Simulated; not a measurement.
Geometry (Å), basis cc-pVTZ:
```xyz
6

C     -0.57154     0.14376     0.12078
N      0.73490    -0.28739    -0.23341
H     -0.87699     0.12027     1.22000
H     -1.32438    -0.51033    -0.36254
H     -0.90475     1.19114    -0.18596
H      1.39105     0.34810     0.23767
```

Output of a run of the program:

```
WARN dft: RAYON_NUM_THREADS=1 ignored (pool sized by the plan → 1); use --threads N
Functional definition: HF
integrals: 0.03 GiB planned
224 factors; integrals over basis functions are off by at most 9.6e-1 eV
282 factors; integrals over basis functions are off by at most 6.5e-1 eV
mean field: 0.15 GiB planned
mean field evaluation 1: about -2572.1041 eV, gradient 2.1e1 eV
mean field evaluation 2: about -2573.0845 eV, gradient 9.7e0 eV
mean field evaluation 4: about -2573.3044 eV, gradient 5.3e-1 eV
mean field evaluation 8: about -2573.3058 eV, gradient 2.7e-6 eV
mean field -2573.30576730 eV, -94.5672426989 hartree, gradient 2.7e-6 eV, S^2 0.000000; 0 other end points of the search recorded, 0 dependent functions left out
2 core orbitals not correlated
reference -2573.30576730 eV, -94.5672426989 hartree; 7, 7 occupied and 107, 107 virtual orbitals, 282 factors
second order -11.31611644 eV of doubles, -0.00000000 eV of singles
Total energy: -2584.62188373 eV, -94.9831023076 hartree
```

Task: Write an input that produces this run.

Result: Several could match; the one computed here: 
```yaml
crystal:
  periodic: [false, false, false]
  atoms:
    - {symbol: C, position_ang: [-0.57153523, 0.14375636, 0.12078110]}
    - {symbol: N, position_ang: [0.73489764, -0.28738991, -0.23340796]}
    - {symbol: H, position_ang: [-0.87698954, 0.12027364, 1.22000294]}
    - {symbol: H, position_ang: [-1.32437512, -0.51032725, -0.36254457]}
    - {symbol: H, position_ang: [-0.90475479, 1.19114357, -0.18595523]}
    - {symbol: H, position_ang: [1.39104735, 0.34810127, 0.23766597]}
basis:
  gaussian:
    orbitals: cc-pVTZ
    fitting: {mean_field: def2-universal-jkfit, correlation: cc-pVTZ-RIFIT.json}
total_charge: -1
magnetization: {spin_polarized: false}
correlation: {method: mp2, electrons: outside_noble_gas}
``` A basis named .json is the Basis Set Exchange file of that set.

Keys are those of the program.
